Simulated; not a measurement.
GaMe2(iPr) (C₅H₁₃Ga), 19 atoms. Hardware: 4 threads of Arm Neoverse V2 on a shared host.

Correlated methods freeze 14 core orbitals; core or outer-core shells of Ga are correlated, in sets that lack core-valence functions.

Task: How many basis functions does each of these runs have, and roughly what does it cost? B97M-V/def2-TZVP, charge 0 singlet, energy, from earlier orbitals; MP2/def2-TZVP, charge 0 singlet, energy, from earlier orbitals; PBE0-D4/def2-TZVP, charge 0 singlet, energy, from earlier orbitals; CAM-B3LYP-D4/def2-TZVP, charge 0 singlet, energy, from earlier orbitals; PBE0-D4/def2-SVP, charge 0 singlet, energy, from earlier orbitals; r2SCAN-D4/def2-TZVP, charge 0 singlet, energy, from earlier orbitals; PBE0-D4/def2-SVP, charge 0 singlet, relaxation, 16 steps; RPA@PBE/def2-TZVP, charge 0 singlet, energy, from earlier orbitals; HF/def2-TZVP, charge 0 singlet, energy, from earlier orbitals; PBE-D4/def2-TZVP, charge 0 singlet, energy and forces, from earlier orbitals; PBE-D4/def2-SVP, charge 0 singlet, energy, from earlier orbitals.

Result: Other jobs shared the machine, so times can vary by a factor of up to 3. A dash marks memory too small to be measured apart from the calling script's.

| run | functions | fitting or Cholesky vectors | wall time | peak host memory (GiB) |
| --- | --- | --- | --- | --- |
| PBE-D4/def2-SVP, charge 0 singlet, energy, from earlier orbitals | 167 | 1899 | 2.2 s | – |
| PBE0-D4/def2-SVP, charge 0 singlet, energy, from earlier orbitals | 167 | 1933 | 3.4 s | 0.56 |
| HF/def2-TZVP, charge 0 singlet, energy, from earlier orbitals | 281 | 2219 | 4.4 s | 1 |
| PBE-D4/def2-TZVP, charge 0 singlet, energy and forces, from earlier orbitals | 281 | 1840 | 4.7 s | – |
| MP2/def2-TZVP, charge 0 singlet, energy, from earlier orbitals | 281 | 1952 | 7 s | 0.9 |
| PBE0-D4/def2-TZVP, charge 0 singlet, energy, from earlier orbitals | 281 | 1885 | 7.5 s | 1 |
| CAM-B3LYP-D4/def2-TZVP, charge 0 singlet, energy, from earlier orbitals | 281 | 1875 | 7.5 s | 1.2 |
| r2SCAN-D4/def2-TZVP, charge 0 singlet, energy, from earlier orbitals | 281 | 1840 | 8.5 s | – |
| RPA@PBE/def2-TZVP, charge 0 singlet, energy, from earlier orbitals | 281 | 1952 | 11 s | 0.86 |
| B97M-V/def2-TZVP, charge 0 singlet, energy, from earlier orbitals | 281 | 1840 | 18 s | 0.59 |
| PBE0-D4/def2-SVP, charge 0 singlet, relaxation, 16 steps | 167 | 1869 | 57 s | – |
